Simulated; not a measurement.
Reactions of `B[SiH](F)[SiH2]N`.

Gas-phase electronic energies from the program, PBE0-D4/def2-TZVP geometries. CCSD(T)/CBS is the MP2 limit (def2-TZVPP, def2-QZVPP) plus CCSD(T) − MP2 in def2-TZVPP, frozen cores. This one scheme is used for every species. DFT in def2-TZVPP. For As outer-core shells are correlated without core-valence functions, which leaves a few kJ/mol of doubt a bond. Scalar relativity is left out up to krypton. One conformer a species, not always the lowest. Close contacts that the SMILES don't draw, and that count in the energies: O···B 1.68 Å in `BC(N)=O`.

```csv
reaction,B2PLYP (eV),r2SCAN-D4 (eV),CCSD(T)/CBS(def2) (eV)
`B[SiH](F)[SiH2]N` + `N[SiH](O)F` → `N[SiH2]O[SiH](N)F` + `B[SiH2]F`,-1.44,-1.31,-1.42
`B[SiH](F)[SiH2]N` + `[SiH3]C[AsH2]` → `B[AsH]C[SiH3]` + `N[SiH2][SiH2]F`,-0.45,-0.42,-0.48
`B[SiH](F)[SiH2]N` + `N[SiH2]S` → `N[SiH2]S[SiH2]N` + `B[SiH2]F`,-0.91,-0.88,-0.95
`B[SiH](F)[SiH2]N` + `CB(C)N` → `CB(C)[SiH2]N` + `B[SiH](N)F`,0.91,0.96,0.88
`B[SiH](F)[SiH2]N` + H₂S → `N[SiH2]S` + `B[SiH2]F`,-0.78,-0.70,-0.76
`B[SiH](F)[SiH2]N` + `CC(N)=O` → `C[SiH](F)[SiH2]N` + `BC(N)=O`,-0.60,-0.63,-0.59
```

Largest T1 diagnostic: 0.016, for `BC(N)=O`.

Wall times of runs on species here: PBE0-D4/def2-TZVP vibrational analysis (12 runs), 2.9 s to 3.5 min each. They ran on 2 to 4 threads of various AMD EPYC, Arm Neoverse and Intel Xeon processors (where recorded). Some shared hosts; development build.
